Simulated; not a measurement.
## Nudged elastic band run: ClH₃Sn

input.yaml

```yaml
crystal:
  periodic: [false, false, false]
  atoms:
    - { symbol: Sn, position_ang: [0.327951, 0.0, 0.072689] }
    - { symbol: Cl, position_ang: [0.722893, 0.0, 2.396138] }
    - { symbol: H, position_ang: [1.858376, 0.0, -0.67431] }
    - { symbol: H, position_ang: [-0.55831, 1.415266, -0.263058] }
    - { symbol: H, position_ang: [-0.55831, -1.415266, -0.263058] }
basis:
  gaussian: { orbitals: def2-SVP }
hamiltonian:
  xc: cam_b3lyp
  dispersion: d4
neb:
  order_check: false
  images: 7
  f_tol: 0.03
  max_iterations: 60
  final_atoms:
    - { symbol: Sn, position_ang: [-0.20057941, 0.0, -0.92294885] }
    - { symbol: Cl, position_ang: [1.54731655, 0.0, 1.49623956] }
    - { symbol: H, position_ang: [2.67164396, 0.0, 0.86322563] }
    - { symbol: H, position_ang: [-1.11289055, 1.269399, -0.08405767] }
    - { symbol: H, position_ang: [-1.11289055, -1.269399, -0.08405767] }
  initial_path:
    images:
      - { positions_ang: [[0.327951, 0.0, 0.072689], [0.722893, 0.0, 2.396138], [1.858376, 0.0, -0.67431], [-0.55831, 1.415266, -0.263058], [-0.55831, -1.415266, -0.263058]] }
      - { positions_ang: [[0.24612485, 0.0, 0.05428903], [0.91977884, 0.0, 2.32911253], [1.87284995, 0.0, -0.42921688], [-0.62307682, 1.4163995, -0.34289184], [-0.62307682, -1.4163995, -0.34289184]] }
      - { positions_ang: [[0.16429869, 0.0, 0.03588907], [1.11666467, 0.0, 2.26208707], [1.8873239, 0.0, -0.18412376], [-0.68784364, 1.417533, -0.42272568], [-0.68784364, -1.417533, -0.42272568]] }
      - { positions_ang: [[0.08247254, 0.0, 0.0174891], [1.31355051, 0.0, 2.1950616], [1.90179785, 0.0, 0.06096935], [-0.75261045, 1.4186665, -0.50255953], [-0.75261045, -1.4186665, -0.50255953]] }
      - { positions_ang: [[0.00064639, 0.0, -0.00091087], [1.51043635, 0.0, 2.12803613], [1.91627181, 0.0, 0.30606247], [-0.81737727, 1.4198, -0.58239337], [-0.81737727, -1.4198, -0.58239337]] }
      - { positions_ang: [[-0.04966006, 0.0, -0.23142036], [1.5196564, 0.0, 1.97008699], [2.10511484, 0.0, 0.44535326], [-0.89125559, 1.38219975, -0.45780944], [-0.89125559, -1.38219975, -0.45780944]] }
      - { positions_ang: [[-0.09996651, 0.0, -0.46192986], [1.52887645, 0.0, 1.81213785], [2.29395788, 0.0, 0.58464405], [-0.96513391, 1.3445995, -0.33322552], [-0.96513391, -1.3445995, -0.33322552]] }
      - { positions_ang: [[-0.15027296, 0.0, -0.69243936], [1.5380965, 0.0, 1.6541887], [2.48280092, 0.0, 0.72393484], [-1.03901223, 1.30699925, -0.20864159], [-1.03901223, -1.30699925, -0.20864159]] }
      - { positions_ang: [[-0.20057941, 0.0, -0.92294885], [1.54731655, 0.0, 1.49623956], [2.67164396, 0.0, 0.86322563], [-1.11289055, 1.269399, -0.08405767], [-1.11289055, -1.269399, -0.08405767]] }
```

Command:

```bash
$ dft run input.yaml --threads 2 --pin off --max-ram 3072MiB --backend cpu --events-out ev --progress --plain --runs-dir out
```

Output, in part (warnings, iteration lines, the closing report on the highest movable image, with atoms numbered from 0):

```
NEB end point (image 0): max|allowed force component| = 6.837e-3 eV/Å (the criterion of neb.relax_end_points is 1.000e-2)
NEB end point (image 8): max|allowed force component| = 1.833e-2 eV/Å (the criterion of neb.relax_end_points is 1.000e-2)
NEB iter   1: max|band force component| = 3.910e0 eV/Å  barrier→ = 3.1620 eV  barrier← = 1.8214 eV  Δτ_max = 0.1923 Å  (232 SCF iters)
NEB iter   2: max|band force component| = 1.951e0 eV/Å  barrier→ = 2.4912 eV  barrier← = 1.1506 eV  Δτ_max = 0.2000 Å  (200 SCF iters)
NEB iter   3: max|band force component| = 6.632e-1 eV/Å  barrier→ = 2.1345 eV  barrier← = 0.7939 eV  Δτ_max = 0.1428 Å  (202 SCF iters)
NEB iter   4: max|band force component| = 1.063e0 eV/Å  barrier→ = 2.1734 eV  barrier← = 0.8328 eV  Δτ_max = 0.0740 Å  (196 SCF iters)
NEB iter   5: max|band force component| = 2.614e-1 eV/Å  barrier→ = 2.1489 eV  barrier← = 0.8083 eV  CI = image 4  Δτ_max = 0.0868 Å  (188 SCF iters)
NEB iter   6: max|band force component| = 2.534e-1 eV/Å  barrier→ = 2.1449 eV  barrier← = 0.8044 eV  CI = image 4  Δτ_max = 0.0180 Å  (188 SCF iters)
NEB iter   7: max|band force component| = 5.215e-2 eV/Å  barrier→ = 2.1412 eV  barrier← = 0.8007 eV  CI = image 4  Δτ_max = 0.0048 Å  (170 SCF iters)
NEB iter   8: max|band force component| = 9.269e-3 eV/Å  barrier→ = 2.1411 eV  barrier← = 0.8005 eV  CI = image 4  Δτ_max = 0.0000 Å  (319 SCF iters)
Total energy: -18397.09824977 eV, -676.0808906781 hartree
Atom 0 at     0.243926    -0.000000    -0.437593 Å, force     0.009333     0.000000    -0.003400 eV/Å
Atom 1 at     1.315509    -0.000000     2.011297 Å, force    -0.002297     0.000000     0.001919 eV/Å
Atom 2 at     1.843070    -0.000000     0.393239 Å, force     0.000062     0.000000    -0.002532 eV/Å
Atom 3 at    -0.804952     1.363986    -0.349271 Å, force    -0.003550     0.003062     0.002006 eV/Å
Atom 4 at    -0.804952    -1.363986    -0.349271 Å, force    -0.003550    -0.003062     0.002006 eV/Å
Dipole moment:    -0.107909    -0.000000    -0.519248 e Å
```

The forces met the threshold. A vibrational analysis at the climbing image gives one clearly imaginary mode, 1096i cm⁻¹: a first-order saddle point. The orbitals stay closed-shell, which can raise the energy where a bond breaks towards radicals; this wasn't checked here.

Final band (atoms are numbered from 1 in the order of the input):

| image | path coordinate (Å) | energy (kcal/mol) | Sn1–Cl2 (Å) | Sn1–H3 (Å) | Cl2–H3 (Å) |
| --- | --- | --- | --- | --- | --- |
| 0 | 0.00 | 0.0 | 2.36 | 1.70 | 3.27 |
| 1 | 0.37 | 3.4 | 2.36 | 1.69 | 2.92 |
| 2 | 0.74 | 15.7 | 2.40 | 1.68 | 2.50 |
| 3 | 1.12 | 36.7 | 2.52 | 1.69 | 2.09 |
| 4 | 1.49 | 49.4 | 2.67 | 1.80 | 1.70 |
| 5 | 1.85 | 39.9 | 2.84 | 2.11 | 1.37 |
| 6 | 2.21 | 34.3 | 3.00 | 2.54 | 1.30 |
| 7 | 2.57 | 32.0 | 2.98 | 2.96 | 1.29 |
| 8 | 2.93 | 30.9 | 2.98 | 3.38 | 1.29 |

Run time: 42 s on 2 threads of AMD EPYC 9R45 96-Core Processor (Zen 5), with other jobs on the host, peak memory 0.15 GiB.
